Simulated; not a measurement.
Correlation energies from several functionals, in hartree. Species: Sc11+ [Ne]; Au [Xe] 4f14 5d10 6s1; As3+ [Ar] 3d10 4s2; O5+ [He] 2s1. Calculated with a radial shooting solver on a logarithmic mesh with Libxc functionals: non-relativistic Kohn-Sham, LDA (Slater exchange, Perdew-Wang correlation), spin-polarised, spherical densities, point nucleus. Every spin shell is full or empty, so the densities are truly spherical. Functionals are evaluated on that one density, not self-consistently.

PW92: Sc11+ -1.0200; Au -8.2047; As3+ -2.8163; O5+ -0.22437
VWN5: Sc11+ -1.0249; Au -8.2383; As3+ -2.8296; O5+ -0.22542
Wigner: Sc11+ -0.54703; Au -4.2599; As3+ -1.6101; O5+ -0.11471
Chachiyo: Sc11+ -1.0075; Au -8.1137; As3+ -2.7763; O5+ -0.22074
TPSS: Sc11+ -0.42080; Au -4.8288; As3+ -1.4798; O5+ -0.055560
revTPSS: Sc11+ -0.42811; Au -4.8703; As3+ -1.5011; O5+ -0.058010
SCAN: Sc11+ -0.40507; Au -4.8760; As3+ -1.4893; O5+ -0.056951
r2SCAN: Sc11+ -0.40963; Au -4.8899; As3+ -1.5001; O5+ -0.057057

Time and hardware: 4 timed runs behind this needed 0.13 to 0.44 s of wall time each, on one thread of Arm Neoverse N1. The hosts were shared with other jobs, which can slow a run.
